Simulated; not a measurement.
`N[Si](N)([SiH3])[SiH3]` + `C[B](F)[AlH2]` → `N[Si](N)([AlH2])[SiH3]` + `CB(F)[SiH3]`  (redistribution)

Gas-phase electronic energies from the program, PBE0-D4/def2-TZVP geometries. CCSD(T)/CBS adds triple-zeta CCSD(T) − MP2 to the extrapolated MP2 energy (def2 sets, frozen cores). Functionals use def2-TZVPP. B3LYP here is the variant with VWN-RPA as its local correlation; programs differ in this. One conformer a species, not always the lowest.

```tsv
level	ΔE (kJ/mol)	difference from CCSD(T)/CBS
PBE0-D4	-9.0	-0.5
B3LYP-D4	-7.4	1.1
PBE0	-10.1	-1.6
B3LYP	-9.3	-0.8
MP2/def2-TZVPP	-8.1	0.4
CCSD/def2-TZVPP	-8.5	0.0
CCSD(T)/def2-TZVPP	-8.8	-0.3
HF/def2-QZVPP	-7.8	0.7
HF/CBS(def2)	-7.8	0.7
CCSD/CBS(def2)	-8.2	0.3
CCSD(T)/CBS	-8.5	0
```

Largest T1 diagnostic among the species: 0.013.

CCSD(T)/CBS has its own doubt, a few kJ/mol and more with outer-core shells, so smaller differences from it don't rank the levels.

Wall-clock times of runs on species here: PBE0-D4/def2-TZVP vibrational analysis (2 runs), 1.9 to 2.4 min each. They ran on 2 threads of Arm Neoverse V1 (where recorded). Some shared hosts; development build.
